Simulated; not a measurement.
Rf II, 103 electrons, occupied as [Rn] 5f12 6d1 7s2 7p2 (not the ground configuration).

All-electron calculation, Dirac Kohn-Sham, PBE, spin-unpolarised, spherical densities, finite nucleus; open shells are shared between the two j in proportion to 2j + 1; Fermi nuclear charge, rms radius 5.95 fm (estimated from 0.836 A^(1/3) + 0.57 fm). Program: a radial shooting solver on a logarithmic mesh with Libxc functionals.

Energy parts (eV):
| part | energy |
|---|---|
| total | -1053375.49 |
| kinetic | 1397448.65 |
| electron-nucleus | -2816565.67 |
| Hartree | 382184.00 |
| exchange-correlation | -16442.48 |

Orbitals (lengths in bohr, moments of r in powers of bohr; r(90%) holds 90 % of the orbital's charge):
orbital      occ.  eigenvalue (eV)  r(90%)      <r>      <r^2>   <1/r>
1s1/2           2        -157149.5  0.0212  0.01125  0.0001814   155.8
2s1/2           2        -30854.24  0.0741  0.04625   0.002613   40.68
2p1/2           2        -29944.67  0.0632  0.03662   0.001736   40.87
2p3/2           4        -22753.36  0.0792  0.04863   0.002888   26.31
3s1/2           2        -8104.253   0.180   0.1214    0.01705   14.53
3p1/2           2        -7672.644   0.172   0.1130    0.01506   14.48
3p3/2           4        -5963.684   0.202   0.1344    0.02105   10.61
3d3/2           4        -5286.647   0.179   0.1151    0.01555   10.51
3d5/2           6        -4969.209   0.187   0.1211    0.01710   9.848
4s1/2           2        -2229.538   0.374   0.2612    0.07726   6.223
4p1/2           2        -2024.701   0.374   0.2575    0.07571   6.126
4p3/2           4        -1552.612   0.429   0.2977     0.1007   4.803
4d3/2           4        -1231.062   0.429   0.2903    0.09709   4.633
4d5/2           6        -1149.371   0.444   0.3015     0.1045   4.397
4f5/2           6        -725.8900   0.432   0.2826    0.09253   4.169
4f7/2           8        -702.6719   0.440   0.2879    0.09588   4.081
5s1/2           2        -549.9179   0.740   0.5256     0.3091   2.847
5p1/2           2        -462.7546   0.764   0.5385     0.3259   2.739
5p3/2           4        -335.8474   0.881   0.6208     0.4326   2.228
5d3/2           4        -208.2731   0.969   0.6697     0.5088   2.016
5d5/2           6        -189.5889    1.01   0.6965     0.5502   1.920
5f5/2     5.14286         -45.2980    1.36   0.8849     0.9249   1.481
5f7/2     6.85714         -42.0602    1.40   0.9074     0.9739   1.442
6s1/2           2        -100.6107    1.58    1.119      1.395   1.223
6p1/2           2         -72.3481    1.74    1.217      1.659   1.110
6p3/2           4         -49.3651    2.08    1.450      2.358  0.8959
6d3/2         0.4         -17.9501    2.95    1.969      4.450  0.6501
6d5/2         0.6         -16.1548    3.12    2.083      4.984  0.6117
7s1/2           2         -17.1580    3.88    2.715      8.227  0.4693
7p1/2    0.666667         -11.1771    4.64    3.214      11.59  0.3925
7p3/2     1.33333          -8.4258    5.52    3.825      16.40  0.3263

The highest occupied level is 7p3/2 at -8.426 eV. The electron density at the nucleus is 1.719e+07 e/bohr^3. Summed over all electrons, <r^2> = 89.50 bohr^2, which gives a Langevin (diamagnetic) susceptibility term of -70.9 x 10^-6 cm^3/mol.

The calculation behind this took 0.3 s on one thread (processor not recorded).
